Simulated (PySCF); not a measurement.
**Finite-field polarisability of P⁺ (phosphorus, charge +1)**

[Ne] 3s2 3p2, high-spin 3P determinant. All numbers are calculated (PySCF 2.14, the non-relativistic Hamiltonian (point nucleus), in def2-QZVPPD (10s6p5d2f1g, 76 functions)). Frozen: [Ne]. Energy changes in a uniform field (μhartree):

| axis | F (au) | HF | MP2 | CCSD | CCSD(T) |
| --- | --- | --- | --- | --- | --- |
| x | 0.0038 | -101.843 | -98.009 | -97.748 | -97.701 |
| x | 0.0076 | -407.404 | -392.081 | -391.030 | -390.842 |
| y | 0.0037 | -100.418 | -97.709 | -96.758 | -96.674 |
| y | 0.0074 | -401.788 | -390.957 | -387.153 | -386.817 |

By symmetry the remaining axis equals y.

Task: Derive α along x at CCSD(T) from the two fields.

Result: With ΔE = −αF²/2 − γF⁴/24, α = −(16 ΔE(F) − ΔE(2F))/(6F²) = 13.53 bohr³.

Task: And the mean polarisability at each level?

Result: The components xx, yy, zz at CCSD(T) are 13.53, 14.12, 14.12, the third axis being equal by symmetry to one of the two computed. Means: HF 14.48, MP2 14.04, CCSD 13.94, CCSD(T) 13.93 bohr³.
